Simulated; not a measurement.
Molecule: C5H9O, net charge 0, doublet state. It need not be the lowest isomer of its formula. 
Geometry from a B3LYP-D3(BJ)/def2-TZVP optimisation:
```
C
H 1 1.0920
H 1 1.0926 2 105.90
C 1 1.5207 2 109.38 3 117.64
H 4 1.0982 1 111.46 2 63.54
H 4 1.0983 5 104.58 1 -120.54
C 4 1.5038 5 106.90 6 -113.10
O 7 1.2036 4 125.04 5 -124.76
H 7 1.1116 8 120.30 4 179.94
C 1 1.5292 2 109.75 3 -118.30
H 10 1.0975 1 109.86 2 -64.70
H 10 1.1035 11 104.54 1 116.50
C 10 1.4839 11 109.85 12 117.83
H 13 1.0812 10 120.92 11 -40.79
H 13 1.0818 14 117.97 10 173.41
```
Charge 0, spin multiplicity 2.

Wanted: atomisation energy (electronic, to ground-state atoms), in kcal/mol. Cores are frozen in the correlated levels unless marked. Open shells are spin-unrestricted. Spin-orbit coupling is left out. No relativistic terms. The coupled-cluster limit lacks core correlation, which all-electron functionals hold. CBS marks a two-point X^-3 extrapolation of the correlation energy; Hartree-Fock from the larger set. [CCSD(T)-MP2]/basis is that difference in the basis named.

| level | program | atomisation energy (kcal/mol) |
|---|---|---|
| HF/cc-pVTZ | unnamed code | 1078.6 |
| PBE-D4/def2-TZVPD | unnamed code + dftd4 | 1489.2 |
| BLYP-D3(BJ)/def2-TZVPD | unnamed code + dftd3 | 1450.2 |
| B3LYP-D4/def2-TZVPD | unnamed code + dftd4 | 1452.5 |
| PBE0/STO-3G | unnamed code | 1693.3 |
| CAM-B3LYP-D3(BJ)/def2-TZVPD | unnamed code + dftd3 | 1458.5 |
| wB97M-V/def2-TZVPD | unnamed code | 1453.2 |
| wB97X-V/def2-TZVPD | unnamed code | 1452.3 |
| RI-MP2/CBS(cc-pVTZ,cc-pVQZ) | unnamed code | 1471.3 |
| CCSD/STO-3G | unnamed code | 1459.7 |
| CCSD/6-31G | unnamed code | 1244.0 |
| CCSD/6-31G* | unnamed code | 1321.0 |
| CCSD(T)/6-31G | unnamed code | 1252.5 |
| CCSD(T)/cc-pwCVTZ | unnamed code | 1417.6 |
| RI-MP2/CBS(cc-pVTZ,cc-pVQZ)+[CCSD(T)-MP2]/cc-pVTZ | unnamed code | 1450.2 |
